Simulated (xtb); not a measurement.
xtb was given this input:
```
$ xtb mol.xyz --gfn 2 --chrg 1 --alpb water --json

# file mol.xyz
20

C      2.73207347    -1.13644600     0.06690017
C      1.35931833    -0.58137755     0.03348589
C      0.17341678    -1.17588690     0.02039803
C     -1.13475097    -0.94398573    -0.01134151
C     -2.28867901    -1.87284303    -0.02201106
C     -1.27590113     0.46853450    -0.03358244
C     -0.19270348     1.33633332    -0.02435437
C     -0.41732952     2.81544485    -0.03940094
C      1.09051377     0.81622313     0.00910543
H      2.89885474    -1.76272288    -0.80911214
H      2.85846467    -1.75818708     0.95271055
H      3.47352687    -0.34365375     0.08147219
H     -3.22724893    -1.32807960    -0.05045356
H     -2.23002680    -2.52601092    -0.89215705
H     -2.26782739    -2.49911551     0.86939195
H     -2.29256184     0.83459859    -0.05752750
H     -0.83623378     3.13379833     0.91413886
H     -1.12590330     3.08571408    -0.81860138
H      0.51003340     3.35414579    -0.20430198
H      1.96317292     1.45353325     0.01924504
```

What does this run give for the partial charges in atom order, HOMO-LUMO gap, total energy?


| Item | Result |
|---|---|
| partial charges in atom order | C1 -0.14, C2 0.08, C3 0.09, C4 0.08, C5 -0.14, C6 -0.03, C7 0.04, C8 -0.14, C9 -0.03, H10 0.11, H11 0.11, H12 0.10, H13 0.10, H14 0.11, H15 0.11, H16 0.14, H17 0.10, H18 0.09, H19 0.08, H20 0.13 |
| HOMO-LUMO gap | 1.71 eV |
| total energy | -24.438847 Ha |
